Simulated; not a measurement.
Exchange energies: the exact (Fock) value of the Kohn-Sham orbitals and density-functional approximations, as 100 (|E| - |E exact|)/|E exact|, negative where the magnitude is too small. Species: Li2+ 1s1; Cu28+ 1s1. All-electron calculation, non-relativistic Kohn-Sham, exchange-only PBE, spin-polarised, spherical densities, point nucleus. Program: a radial shooting solver on a logarithmic mesh with Libxc functionals. Every spin shell is full or empty, so the densities are truly spherical. Functionals are evaluated on that one density, not self-consistently.

functional            Li2+     Cu28+
exact (hartree)  -0.930964  -9.05613
LDA                 -14.16    -14.22
PBE                  -1.94     -2.08
PBEsol               -6.21     -6.33
revPBE               -0.47     -0.62
PW86                 -0.18     -0.35
SOGGA                -6.44     -6.55
B86b                 -0.99     -1.14
SCAN                 +0.08     +0.01
MS2                  +0.11     +0.01
Tao-Mo               +0.11     +0.01

Time and hardware: of two timed runs behind this, the shorter needed 0.08 s of wall time and the longer 0.1 s, on one thread (processor not recorded).
